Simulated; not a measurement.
The numbers below are computed, except where a source is named.
Task: These are the eigenvalues of the occupied orbitals of an atom or ion with whole-number occupations (eV). Code: a radial shooting solver on a logarithmic mesh with Libxc functionals. Model: Dirac Kohn-Sham, PBE, spin-unpolarised, spherical densities, point nucleus.

1s1/2: -104048.0
2s1/2: -19120.73
2p1/2: -18407.04
2p3/2: -15330.29
3s1/2: -4759.757
3p1/2: -4436.832
3p3/2: -3736.417
3d3/2: -3218.574
3d5/2: -3073.409
4s1/2: -1185.545
4p1/2: -1042.292
4p3/2: -863.9877
4d3/2: -633.9435
4d5/2: -600.8392
4f5/2: -299.7310
4f7/2: -291.4998
5s1/2: -265.0570
5p1/2: -211.8680
5p3/2: -172.7702
5d3/2: -95.8032
5d5/2: -90.2521
6s1/2: -57.9092
6p1/2: -43.4324
6p3/2: -37.2522
5f5/2: -18.4252
5f7/2: -18.0545

Which element is it, and in what charge state? The configuration may be excited. Open shells, if any, are shared by 2j + 1.

Result: Z = 88, radium, charge +3: Ra3+ in [Hg] 6p4 5f1. The list shows which subshells hold electrons but not how many an open one holds; the 1s level, -3823.7 hartree, gives Z - s = 87.4 by -(Z - s)^2/2, which with screening and relativity narrows Z to a few neighbours, and the depths of the outer levels then fix element, charge and occupations together.

Cost: the calculation behind this took 0.22 s on one thread (processor not recorded).
